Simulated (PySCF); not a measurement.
Al(H)2(Cl)(OH2) (AlClH4O), SMILES O.[Cl][AlH2] (of its parts, which are bonded in the computed structure), neutral, multiplicity 1.

Geometry optimised at PBE-D3(BJ)/def2-TZVP.

All values below come from TDDFT-PBE0/def2-SVPD (PySCF).

Vertical excitations. 

| state | energy (eV) | λ (nm) | f | main pairs |
|---|---|---|---|---|
| S1 | 5.92 | 210 | 0.003 | HOMO→LUMO 97 % |
| S2 | 6.87 | 180 | 0.010 | HOMO→LUMO+1 90 % |
| S3 | 7.07 | 175 | 0.083 | HOMO−1→LUMO 92 % |
| S4 | 7.18 | 173 | 0.010 | HOMO−2→LUMO 87 % |
| S5 | 7.39 | 168 | 0.012 | HOMO−3→LUMO 96 % |
| S6 | 7.62 | 163 | 0.001 | HOMO→LUMO+2 93 % |
| S7 | 7.89 | 157 | 0.138 | HOMO→LUMO+3 90 % |
| S8 | 7.90 | 157 | 0.081 | HOMO−1→LUMO+1 89 % |
| S9 | 8.07 | 154 | 0.006 | HOMO−2→LUMO+1 75 %, HOMO→LUMO+4 20 % |
| S10 | 8.22 | 151 | 0.033 | HOMO→LUMO+4 78 %, HOMO−2→LUMO+1 19 % |
| T1 | 5.68 | 218 | 0 | HOMO→LUMO 86 % |
| T2 | 6.47 | 192 | 0 | HOMO→LUMO+1 81 % |
| T3 | 6.70 | 185 | 0 | HOMO−1→LUMO 93 % |
| T4 | 6.96 | 178 | 0 | HOMO→LUMO+2 48 %, HOMO→LUMO+3 22 %, HOMO−2→LUMO 16 % |
Triplets are in the Tamm–Dancoff approximation, which puts them higher than full response would, so one can lie above its singlet here.
